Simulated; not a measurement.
All-electron atom: C III in [He] 2s2. All-electron calculation, Dirac Kohn-Sham, SOGGA, spin-unpolarised, spherical densities, finite nucleus; Fermi nuclear charge, rms radius 2.4702 fm. Program: a radial shooting solver on a logarithmic mesh with Libxc functionals.

Normalised radial functions P(r) = r R(r) (large component), r in bohr:

| r | 2s1/2 | 2p1/2 |
|---|---|---|
| 0.02067 | 0.1316 | 0.0034 |
| 0.02293 | 0.1440 | 0.0042 |
| 0.02545 | 0.1573 | 0.0051 |
| 0.02801 | 0.1704 | 0.0061 |
| 0.03108 | 0.1855 | 0.0075 |
| 0.03421 | 0.2002 | 0.0090 |
| 0.03796 | 0.2170 | 0.0109 |
| 0.04212 | 0.2346 | 0.0133 |
| 0.04637 | 0.2514 | 0.0159 |
| 0.05145 | 0.2701 | 0.0192 |
| 0.05664 | 0.2876 | 0.0230 |
| 0.06284 | 0.3067 | 0.0277 |
| 0.06973 | 0.3255 | 0.0335 |
| 0.07676 | 0.3422 | 0.0397 |
| 0.08517 | 0.3592 | 0.0478 |
| 0.09375 | 0.3734 | 0.0565 |
| 0.104 | 0.3865 | 0.0676 |
| 0.1154 | 0.3964 | 0.0806 |
| 0.1271 | 0.4020 | 0.0946 |
| 0.141 | 0.4034 | 0.1121 |
| 0.1552 | 0.3994 | 0.1307 |
| 0.1722 | 0.3884 | 0.1538 |
| 0.1911 | 0.3694 | 0.1802 |
| 0.2103 | 0.3439 | 0.2077 |
| 0.2334 | 0.3068 | 0.2411 |
| 0.259 | 0.2589 | 0.2783 |
| 0.285 | 0.2048 | 0.3161 |
| 0.3163 | 0.1353 | 0.3605 |
| 0.3482 | 0.0612 | 0.4046 |
| 0.3863 | -0.0290 | 0.4552 |
| 0.4286 | -0.1283 | 0.5080 |
| 0.4718 | -0.2262 | 0.5579 |
| 0.5236 | -0.3364 | 0.6119 |
| 0.5763 | -0.4391 | 0.6605 |
| 0.6395 | -0.5479 | 0.7103 |
| 0.7096 | -0.6503 | 0.7560 |
| 0.781 | -0.7349 | 0.7921 |
| 0.8667 | -0.8106 | 0.8218 |
| 0.954 | -0.8617 | 0.8382 |
| 1.059 | -0.8931 | 0.8418 |
| 1.175 | -0.8968 | 0.8288 |
| 1.293 | -0.8748 | 0.8010 |
| 1.435 | -0.8245 | 0.7540 |
| 1.579 | -0.7565 | 0.6963 |
| 1.752 | -0.6650 | 0.6210 |
| 1.944 | -0.5621 | 0.5366 |
| 2.14 | -0.4640 | 0.4552 |
| 2.375 | -0.3616 | 0.3679 |
| 2.614 | -0.2755 | 0.2919 |
| 2.9 | -0.1952 | 0.2177 |
| 3.218 | -0.1304 | 0.1543 |
| 3.543 | -0.0849 | 0.1069 |
| 3.931 | -0.0498 | 0.0677 |
| 4.327 | -0.0285 | 0.0419 |
| 4.801 | -0.0143 | 0.0232 |

2s1/2: eigenvalue -40.073 eV, 1 radial node at r = 0.374 bohr, <r> = 1.37 bohr, 90 % of the charge inside 2.12 bohr. 2p1/2 (empty): eigenvalue -31.463 eV, 0 radial nodes, <r> = 1.32 bohr, 90 % of the charge inside 2.17 bohr.

Run time: the run behind this needed 0.07 s on one thread (processor not recorded).
